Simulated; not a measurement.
Results of a calculation; reference values are marked as such.
Neutral moscovium, configuration [Rn] 5f14 6d10 7s2 7p3 (a chosen configuration; the ground configuration is not known).

Code: a radial shooting solver on a logarithmic mesh with Libxc functionals. Model: Dirac Kohn-Sham, PBE, spin-unpolarised, spherical densities, finite nucleus; open shells fill j = l - 1/2 first; Fermi nuclear charge, rms radius 6.1 fm (estimated from 0.836 A^(1/3) + 0.57 fm).

Energy parts (hartree):
part                        energy
total                  -50979.9845
kinetic                 75159.7709
electron-nucleus      -143380.7017
Hartree                 17984.1426
exchange-correlation     -743.1963

Orbitals (lengths in bohr, moments of r in powers of bohr):
orbital,occ.,eigenvalue (hartree),<r^2>
1s1/2,2,-7566.349,0.0001280
2s1/2,2,-1558.068,0.001805
2p1/2,2,-1523.446,0.001141
2p3/2,4,-1058.626,0.002288
3s1/2,2,-420.1740,0.01203
3p1/2,2,-402.1257,0.01041
3p3/2,4,-289.2159,0.01638
3d3/2,4,-259.8921,0.01195
3d5/2,6,-241.3028,0.01344
4s1/2,2,-121.7090,0.05408
4p1/2,2,-112.6119,0.05209
4p3/2,4,-80.15779,0.07592
4d3/2,4,-65.80519,0.07169
4d5/2,6,-60.72788,0.07834
4f5/2,6,-41.93362,0.06643
4f7/2,8,-40.42664,0.06932
5s1/2,2,-32.47586,0.2072
5p1/2,2,-28.31265,0.2133
5p3/2,4,-18.84418,0.3062
5d3/2,4,-12.72809,0.3412
5d5/2,6,-11.41433,0.3729
6s1/2,2,-6.33317,0.8333
6p1/2,2,-4.76597,0.9353
5f5/2,6,-4.13611,0.4892
5f7/2,8,-3.84451,0.5124
6p3/2,4,-2.65655,1.447
6d3/2,4,-0.82739,2.323
6d5/2,6,-0.64796,2.691
7s1/2,2,-0.61358,4.909
7p1/2,2,-0.27046,7.531
7p3/2,1,-0.09420,17.39

The highest occupied level is 7p3/2 at -2.563 eV. The electron density at the nucleus is 4.61e+07 e/bohr^3. Summed over all electrons, <r^2> = 92.22 bohr^2, which gives a Langevin (diamagnetic) susceptibility term of -73 x 10^-6 cm^3/mol.

Timing: the calculation behind this needed 3.7 s on one thread (processor not recorded).
